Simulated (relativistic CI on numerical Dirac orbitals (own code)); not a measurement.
Method of calculation: Dirac-Coulomb-Breit CI, orbitals from a KLI potential per configuration, model QED, valence Slater integrals scaled by 0.85, P86 correlation estimate, and configurations built on the next ion tied to the tabulated ionisation energy (semi-empirical) (own radial code, finite nucleus).

CI space (outside the closed core [Xe] 4f14 5d10 6s2): 5f¹³6p⁶, 5f¹²6p⁶6d, 5f¹²6p⁶7s, 5f¹²6p⁶7p, 5f¹²6p⁶7d, 5f¹²6p⁶8s, 5f¹²6p⁶6f, 5f¹²6p⁶7f, 5f¹¹6p⁶6d², 5f¹¹6p⁶7s², 5f¹¹6p⁶6d7s, 5f¹³6p⁵6d, 5f¹²6p⁶8p, 5f¹¹6p⁶7s7p, 5f¹²6p⁶8d, 5f¹¹6p⁶6d7p, 5f¹²6p⁶5g, 5f¹²6p⁶8f, 5f¹³6p⁵6f, 5f¹⁴6p⁵, 5f¹³6p⁴6d², 5f¹³6p⁵7s, 5f¹¹6p⁶7p², 5f¹¹6p⁶6f7s. Levels of other configurations are missing.

Configurations that consist of the next ion and one excited electron were tied to the tabulated ionisation energy; Rydberg ones are usually within 1,000 to 3,000 cm⁻¹ and the lowest ones within about 6,000 (9,000 in d shells), while levels on excited terms of the next ion carry the error of that term, and the other configurations can be misplaced by 10,000 cm⁻¹ or more. Rates follow the energies as ν³ (E1, M1) or ν⁵ (E2), so rates, branching and lifetimes can be off by large factors. The fine structure of a lone outer electron comes out too small, for d and f at times inverted, and misplaced configurations move strength between like terms.

Outline of the computed level scheme of Md III. Lowest level of each configuration: 5f¹³6p⁶ ²F°7/2 at 0.0000 eV; 5f¹²6p⁶7s ⁴H13/2 at 3.5222 eV; 5f¹²6p⁶6d ⁴F9/2 at 4.4415 eV.

Some strong electric-dipole decays among the lowest 45 levels: 5f¹²6p⁶6d ²G9/2 → 5f¹³6p⁶ ²F°7/2 (1.1e+07 s⁻¹); 5f¹²6p⁶6d ²G7/2 → 5f¹³6p⁶ ²F°7/2 (1.1e+07 s⁻¹); 5f¹²6p⁶6d ²F7/2 → 5f¹³6p⁶ ²F°7/2 (5.2e+06 s⁻¹); 5f¹²6p⁶6d ⁴D5/2 → 5f¹³6p⁶ ²F°7/2 (5.2e+06 s⁻¹); 5f¹²6p⁶6d ⁴G5/2 → 5f¹³6p⁶ ²F°7/2 (2.1e+06 s⁻¹).

Rates of lines that live on the mixing of spin multiplicities can be off by large factors.

LS names give the leading component of a level, which can be under half, so a name can repeat, a term be missing and a line seem to break the LS rules.

Run time: the run behind this took 21 s (wall time) on one thread (processor not recorded).
